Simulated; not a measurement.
Computed with an electronic-structure code on PBE0-D4/def2-TZVP structures; ΔE is electronic, products minus reactants. CCSD(T)/CBS adds triple-zeta CCSD(T) − MP2 to the extrapolated MP2 energy (def2 sets, frozen cores). This one scheme is used for every species. Functionals use def2-TZVPP. B3LYP here is the variant with VWN-RPA as its local correlation; programs differ in this. Each species was taken in one conformer, which may not be the lowest.

Consider the ligand exchange at the Si–N bond: `CC(C)O[Si]N` + H–F → `CC(C)O[Si]F` + NH₃.

Is it downhill or uphill in electronic energy at CCSD(T)/CBS, and by how much? (An estimate is asked.)

Computed: Downhill: ΔE = -78.5 kJ/mol.

What do these levels give: PBE-D4, r2SCAN-D4, B3LYP-D4, ωB97X-V, B2PLYP, r2SCAN, B3LYP, CCSD/def2-TZVPP, MP2/def2-QZVPP, HF/CBS(def2), MP2/CBS(def2), CCSD/CBS(def2)? (Estimate.)

Computed: PBE-D4 -78.1, r2SCAN-D4 -81.7, B3LYP-D4 -85.0, ωB97X-V -84.4, B2PLYP -86.4, r2SCAN -82.6, B3LYP -90.2, CCSD/def2-TZVPP -81.1, MP2/def2-QZVPP -76.3, HF/CBS(def2) -92.9, MP2/CBS(def2) -75.6, CCSD/CBS(def2) -80.5 kJ/mol.

Largest T1 diagnostic among the species: 0.013.

The D4 term adds +5.1 kJ/mol with B3LYP and +2.8 kJ/mol with PBE0; it sums over pairs of atoms, weighted by their polarisabilities, and B3LYP, whose exchange is more repulsive, gets the larger term. In def2-TZVPP, CCSD(T) changes the Hartree–Fock value by +12.1 kJ/mol (the triples alone add +1.9 kJ/mol) and MP2 changes it by +15.1 kJ/mol.

Wall-clock times of runs on species here (2 to 15 atoms): PBE-D4/def2-TZVPP single point (4 runs), 0.2 to 7.5 s each; B3LYP-D4/def2-TZVPP single point (4 runs), 0.25 to 14 s each; wB97X-V/def2-TZVPP single point (4 runs), 0.4 to 19 s each; CCSD(T)/def2-TZVPP single point (4 runs), 0.25 s to 30 min each. They ran on 2 to 4 threads of various AMD EPYC, Arm Neoverse and Intel Xeon processors (where recorded). Some hosts were shared, and the program was a development build.
